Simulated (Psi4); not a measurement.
Here is a job for Psi4.
```
memory 2 GB

molecule {
0 2
  Si    0.00172380    0.00046639    0.05606838
  H    -0.01025152    1.41163100   -0.27334508
  H     1.21691602   -0.70748096   -0.29344641
  H    -1.23079768   -0.71067955   -0.21816587
}

set basis def2-tzvp
set reference uhf
set freeze_core true

energy('mp2')
print_variables()
```

### Question
What SCF-reference <S^2> does Psi4 1.11 with MP2/def2-TZVP give?

### Answer
0.757

### Question
Estimate the nuclear repulsion energy that MP2/def2-TZVP returns for this input.

### Answer
15.9851 Eh

### Question
Predict the number of basis functions from MP2/def2-TZVP.

### Answer
55

### Question
Give the MP2 correlation energy at the level MP2/def2-TZVP.

### Answer
-0.1078 Eh

### Question
What is the computed total energy (MP2/def2-TZVP)?

### Answer
-290.7416 Eh

These values belong to the state on which the SCF converged, which isn't shown to be the lowest.
